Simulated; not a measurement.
Reaction (formal exchange of groups at a B–Si bond): `B[SiH](N)P` + `C=[N][AlH][SiH3]` → `B/C=[N]\[AlH][SiH3]` + `N[SiH2]P`

Gas-phase electronic energies from the program, PBE0-D4/def2-TZVP geometries. CCSD(T)/CBS adds triple-zeta CCSD(T) − MP2 to the extrapolated MP2 energy (def2 sets, frozen cores). DFT in def2-TZVPP. B3LYP here is the variant with VWN-RPA as its local correlation; programs differ in this. One conformer a species, not always the lowest. Close contacts that the SMILES don't draw, and that count in the energies: N···B 1.76 Å in `B/C=[N]\[AlH][SiH3]`.

Task: Is it downhill or uphill in electronic energy at CCSD(T)/CBS, and by how much? (An estimate is asked.)

Result: Computed: Downhill: ΔE = -45.1 kJ/mol.

Task: What do these levels give: PBE-D4, PBE0-D4, B3LYP-D4, B2PLYP, r2SCAN, PBE0, CCSD/def2-TZVPP, HF/def2-QZVPP, SCS-MP2/def2-QZVPP, HF/CBS(def2), MP2/CBS(def2), CCSD/CBS(def2)? (Best estimate.)

Result: Computed: PBE-D4 -29.0, PBE0-D4 -35.4, B3LYP-D4 -31.6, B2PLYP -39.2, r2SCAN -36.5, PBE0 -35.2, CCSD/def2-TZVPP -45.0, HF/def2-QZVPP -42.9, SCS-MP2/def2-QZVPP -52.9, HF/CBS(def2) -43.0, MP2/CBS(def2) -53.5, CCSD/CBS(def2) -45.2 kJ/mol.

Largest T1 diagnostic among the species: 0.016.

From PBE to PBE0 (25 % exact exchange), in def2-TZVPP and without D4, ΔE moves by −6.4 kJ/mol.

Wall-clock times of runs on species here (9 to 12 atoms): PBE-D4/def2-TZVPP single point (4 runs), 2.4 to 4.1 s each on 2 to 4 threads; PBE0-D4/def2-TZVP vibrational analysis (3 runs), 77 s to 3.5 min each on 2 threads. They ran on various Arm Neoverse and Intel Xeon processors. The hosts were shared with other jobs. The program was a development build.
